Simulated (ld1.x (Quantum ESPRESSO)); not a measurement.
# Configuration tests for Fr (TM)

- Element: Fr (Z = 87)
- Generator: ld1.x (Quantum ESPRESSO) 7.5
- Type: norm-conserving Troullier–Martins (Kleinman–Bylander form)
- Functional: revPBE
- Relativity: fully relativistic
- Frozen core: [Xe] 4f14 5d10
- Valence charge: 9
- Reference configuration: 6s2 6p6 7s1 7p0
- Partial waves: 6s (bound): rc 1.95 bohr; 6p (bound): rc 3.80 bohr; 6d channel at 0.35 Ry: rc 3.05 bohr
- Local potential: all-electron potential smoothed inside 2.35 bohr (lloc = -2)
- Core correction: a·sin(br)/r model core, default radius (core density twice the valence density)

Open shells are filled in proportion to 2j + 1 (rel_dist='average').

Occupied shells without a wave of their own: 7s. They enter only through the test configuration that unscreens the potential, and ld1.x also counts them in the model core charge.

Energies are relative to the spin-unpolarised reference configuration 6s2 6p6 7s1 7p0; without spin polarisation the order of configurations can differ from experiment. Not all tests gave a result: 2 of 5 tests not solved or not reliable. Left out of the table: 6s2 6p5 7s1 7p0 (solver errors, printed error -177 meV); 6s1 6p6 7s1 7p0 (solver errors, printed error -2.2 eV).

ld1.x takes every shell without a wave as core, so the model core holds the 7s electrons as well and exchange and correlation see them twice. This cancels in the reference configuration, but the file is broken for other ones, and its errors say nothing about a proper core correction.

```
valence configuration  charge  ΔE all-electron (eV)  error AE − PS (meV)
      6s2 6p6 7s0 7p0      +1                 3.957                  +68
    6s2 6p6 7s0.5 7p0    +0.5                 1.489                  +26
      6s2 6p6 7s0 7p1       0                 1.516                  +59
```

Levels in the configuration 6s2 6p6 7s0 7p1:

```tsv
level	all-electron (eV)	pseudo (eV)
6s j=1/2	-29.686	-29.505
6p j=1/2	-16.970	-16.801
6p j=3/2	-12.382	-12.228
7p j=1/2	-1.407	-1.294
7p j=3/2	-1.211	-1.089
```

Note: ghost state, extra bound levels that the all-electron valence spectrum of the same l lacks: s at -2508.8 eV. A true bound ghost makes a file unfit for plane-wave use.

Time and hardware: the run behind this took 2 s of wall time on one thread (processor not recorded).
